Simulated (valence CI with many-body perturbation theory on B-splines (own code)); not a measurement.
**Questions on Cm31+**

Method: relativistic CI+MBPT: five valence electrons over a frozen Dirac-Fock core [Kr] 4d10 4f14, radial functions for each j: 11 s, 11 p, 10 d, 8 f, 5 g, 2 h, with the one-electron correlation potential Σ1, the two-electron term Σ2, the three-electron term Σ3, Breit, model QED; selected CI, second order for the rest, scaled by the run's own slope (own B-spline code, finite nucleus).

No measured spectrum was set against this ion. As an estimate, large intervals hold to a few tenths of a per cent, small ones and those within an open d or f shell to about a per cent. Among the levels kept, up to 250 cm⁻¹ of a level comes from second order outside the variational space, and about a tenth of that is noise between levels of different J, which matters for small intervals. The list stops below the first excitations out of the core.

Levels are named by their leading jj configuration (3d3/2^4 stands for four electrons in 3d with j = 3/2), which in mixed levels can hold well under half, so a name can repeat and another be missing.

Rates and lifetimes use the calculated energies. Strong lines usually hold to 10 to 20 %, long lifetimes can be off by a factor of two.

Q: What is the ground level?

A: (5s^2 5p1/2^2 5p3/2) J=3/2, composition 48 % 5s2.5p3 2P° + 27 % 5s2.5p3 2D° + 25 % 5s2.5p3 4S°, g = 1.353.

Q: Where does the other parity begin?

A: At (5s^2 5p1/2^2 5d3/2) J=3/2, 116.70 eV.

Q: Name the longest-lived excited levels whose lifetime is computed, and their main decay.

A: (5s^2 5p1/2 5p3/2^2) J=5/2 at 91.58 eV lives 473 ns, mostly by M1 to (5s^2 5p1/2^2 5p3/2) J=3/2; (5s^2 5p1/2 5p3/2^2) J=1/2 at 96.16 eV lives 214 ns, mostly by M1 to (5s^2 5p1/2^2 5p3/2) J=3/2; (5s^2 5p1/2 5p3/2^2) J=3/2 at 88.04 eV lives 151 ns, mostly by M1 to (5s^2 5p1/2^2 5p3/2) J=3/2.

Q: Among levels below 197.78 eV, which E1 lines absorb most strongly from the ground level?

A: to (5s 5p1/2^2 5p3/2^2) J=3/2 at 7.116 nm, f = 0.493; to (5s^2 5p1/2^2 5d5/2) J=5/2 at 9.037 nm, f = 0.468; to (5s 5p1/2^2 5p3/2^2) J=5/2 at 7.571 nm, f = 0.237.

Q: How well does LS coupling describe the low levels?

A: Among the lowest 10 levels the leading LS term, summed over configurations, holds 61 % on average. For single configurations the figures are 60 % in LS and 97 % in jj coupling. Terms mix most in the J = 5/2 level at 137.20 eV, where the leading one holds 33 %.

Timing: the run behind this took 2.1 min on one thread of Arm Neoverse V2. The host was shared, so the time is rough.
